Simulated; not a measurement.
Values are calculated unless marked as measured or tabulated.
All-electron atom: No in [Rn] 5f14 7s2 (the NIST ground configuration).

Code: a radial shooting solver on a logarithmic mesh with Libxc functionals. Model: Dirac Kohn-Sham, PBE, spin-unpolarised, spherical densities, finite nucleus; Fermi nuclear charge, rms radius 5.9 fm (estimated from 0.836 A^(1/3) + 0.57 fm).

Energy parts (Ry):
| part | energy |
|---|---|
| total | -73519.4315 |
| kinetic | 96020.6185 |
| electron-nucleus | -195407.0890 |
| Hartree | 27033.6499 |
| exchange-correlation | -1166.6110 |

Orbitals (lengths in bohr, moments of r in powers of bohr; r(max) is where P^2 peaks):
| orbital | occ. | eigenvalue (Ry) | <r^2> | r(max) |
|---|---|---|---|---|
| 1s1/2 | 2 | -10985.66 | 0.0001930 | 0.006636 |
| 2s1/2 | 2 | -2136.986 | 0.002789 | 0.04114 |
| 2p1/2 | 2 | -2071.870 | 0.001866 | 0.02831 |
| 2p3/2 | 4 | -1595.155 | 0.003019 | 0.03864 |
| 3s1/2 | 2 | -556.2484 | 0.01816 | 0.1170 |
| 3p1/2 | 2 | -525.5647 | 0.01609 | 0.1074 |
| 3p3/2 | 4 | -412.8011 | 0.02209 | 0.1276 |
| 3d3/2 | 4 | -364.5818 | 0.01635 | 0.09730 |
| 3d5/2 | 6 | -343.2642 | 0.01792 | 0.1025 |
| 4s1/2 | 2 | -149.5734 | 0.08252 | 0.2592 |
| 4p1/2 | 2 | -135.1245 | 0.08109 | 0.2540 |
| 4p3/2 | 4 | -104.2431 | 0.1064 | 0.2920 |
| 4d3/2 | 4 | -81.49054 | 0.1031 | 0.2784 |
| 4d5/2 | 6 | -76.07383 | 0.1107 | 0.2888 |
| 4f5/2 | 6 | -46.09144 | 0.09900 | 0.2400 |
| 4f7/2 | 8 | -44.56896 | 0.1025 | 0.2445 |
| 5s1/2 | 2 | -34.48133 | 0.3341 | 0.5250 |
| 5p1/2 | 2 | -28.41952 | 0.3541 | 0.5344 |
| 5p3/2 | 4 | -20.29164 | 0.4656 | 0.6094 |
| 5d3/2 | 4 | -11.43276 | 0.5580 | 0.6422 |
| 5d5/2 | 6 | -10.24048 | 0.6037 | 0.6655 |
| 6s1/2 | 2 | -4.64757 | 1.639 | 1.100 |
| 6p1/2 | 2 | -2.83661 | 2.055 | 1.189 |
| 6p3/2 | 4 | -1.62715 | 3.112 | 1.419 |
| 5f5/2 | 6 | -0.51193 | 1.346 | 0.7775 |
| 5f7/2 | 8 | -0.34062 | 1.501 | 0.7949 |
| 7s1/2 | 2 | -0.30403 | 16.25 | 3.117 |
| 7p1/2 | 0 | -0.09407 | 33.57 | 4.220 |
| 6d3/2 | 0 | -0.03750 | 22.63 | 2.290 |

The highest occupied level is 7s1/2 at -4.137 eV. For comparison, the ionisation energy in NIST's Atomic Spectra Database is 6.626 eV (measured). In exact Kohn-Sham theory the highest level is minus the ionisation energy, but local and semilocal functionals leave it too shallow, through self-interaction and a potential that decays too fast; potentials with the right tail come closer. The density falls to 0.001 e/bohr^3 at r = 4.96 bohr.

The calculation behind this took 0.32 s (wall time) on one thread (processor not recorded).
